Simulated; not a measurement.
`[SiH3][O][ZnH]` + `[SH][GaH2]` → `[ZnH][S][GaH2]` + `O[SiH3]`  (ligand exchange at a Zn–O bond)

Gas-phase electronic energies from the program, PBE0-D4/def2-TZVP geometries. CBS: MP2 limit from def2 TZ/QZ plus the TZ coupled-cluster correction, frozen cores. DFT in def2-TZVPP. For Ga outer-core shells are correlated without core-valence functions, which leaves a few kJ/mol of doubt a bond. Scalar relativity is left out up to krypton.

```csv
level,ΔE (kJ/mol)
r2SCAN0-D4,-36.2
LC-ωPBE,-28.8
MP2/CBS(def2),-35.4
CCSD/CBS(def2),-31.1
```

**Question.** What does CCSD(T)/CBS give? (Estimate.)

**Answer.** The calculation gave: -33.0 kJ/mol. The listed levels differ from it by -3.2, 4.2, -2.4, 1.9 kJ/mol.

Largest T1 diagnostic among the species: 0.016.

At CCSD(T), def2-SVP lies +18.0 kJ/mol from the extrapolated value and def2-TZVPP +6.3 kJ/mol. From BLYP to BHLYP (50 % exact exchange), in def2-TZVPP and without D4, ΔE moves by −4.9 kJ/mol. Leaving LDA and LC-ωPBE aside and taking each functional with its dispersion term where it has one, the values, not all of them listed here, spread over 16.7 kJ/mol, from HSE06-D4 to CAM-B3LYP-D4.

Wall-clock times of runs on species here (5 to 7 atoms): CCSD(T)/def2-SVP single point (2 runs), 0.4 to 0.85 s each on 2 threads; PBE0-D4/def2-TZVP vibrational analysis (4 runs), 22 to 38 s each on 2 to 4 threads. The processor was Intel Xeon 6975P-C (where recorded). Some hosts were shared, and the program was a development build.
